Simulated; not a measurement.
`C[SiH](N)BF` + H₂S → `FBS` + `C[SiH2]N`  (cleavage of the B–Si bond)

Isolated molecules relaxed with PBE0-D4/def2-TZVP; ΔE leaves out vibrations. CBS: MP2 limit from def2 TZ/QZ plus the TZ coupled-cluster correction, frozen cores. This one scheme is used for every species. DFT in def2-TZVPP. B3LYP here is the variant with VWN-RPA as its local correlation; programs differ in this. Each species was taken in one conformer, which may not be the lowest.

(1) Is it downhill or uphill in electronic energy at CCSD(T)/CBS, and by how much? (Estimate.)

(2) What do these levels give: PBE0-D4, B3LYP-D4, ωB97M-V, B2PLYP, MP2/CBS(def2), CCSD/CBS(def2)? (An estimate is asked.)

Largest T1 diagnostic among the species: 0.014.

Results:

(1) The program gave: Downhill: ΔE = -114.1 kJ/mol.

(2) Computed: PBE0-D4 -114.1, B3LYP-D4 -114.2, ωB97M-V -117.0, B2PLYP -119.0, MP2/CBS(def2) -122.3, CCSD/CBS(def2) -112.9 kJ/mol.

Wall-clock times of runs on species here: CCSD(T)/def2-TZVPP single point (4 runs), 0.3 s to 2.8 min each. They ran on 2 to 4 threads of Arm Neoverse V1 (where recorded). Some shared hosts; development build.
